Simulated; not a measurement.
Basis-set series for `C=[CH][GeH]([OH])[SH]`. Charge 0, multiplicity 1. Geometry: relaxed with PBE0-D4/def2-TZVP. It is one conformer, not always the lowest.

```
functional       basis  functions  energy (Eh)  HOMO (eV)  LUMO (eV)
   PBE0-D4    def2-SVP        122  -2629.19353      -7.31      -0.46
   PBE0-D4  def2-TZVPP        267  -2629.77850      -7.46      -0.68
   ωB97M-V    def2-SVP        122  -2629.55773      -9.48       1.73
   ωB97M-V  def2-TZVPP        267  -2630.14812      -9.66       1.39
```

Problem. Give the rows for def2-QZVPP. (Best estimate.)

Solution. The calculation gave: 
```json
{"functional": "PBE0-D4", "basis": "def2-QZVPP", "functions": "510", "energy (Eh)": "-2629.84436", "HOMO (eV)": "-7.49", "LUMO (eV)": "-0.75"}
{"functional": "ωB97M-V", "basis": "def2-QZVPP", "functions": "510", "energy (Eh)": "-2630.21187", "HOMO (eV)": "-9.70", "LUMO (eV)": "1.22"}
```

Positive LUMOs are unbound and depend on the basis. Scalar relativity is left out up to krypton.

All numbers were calculated with an electronic-structure code.

Wall-clock times of runs on this molecule (11 atoms): PBE0-D4/def2-SVP single point, 0.7 s; B97M-V/def2-TZVPP single point, 3.4 s; wB97M-V/def2-TZVPP single point, 4.9 s; PBE0-D4/def2-TZVP vibrational analysis, 85 s. They ran on 4 threads of AMD EPYC 9R45. The hosts were shared, and the program was a development build.
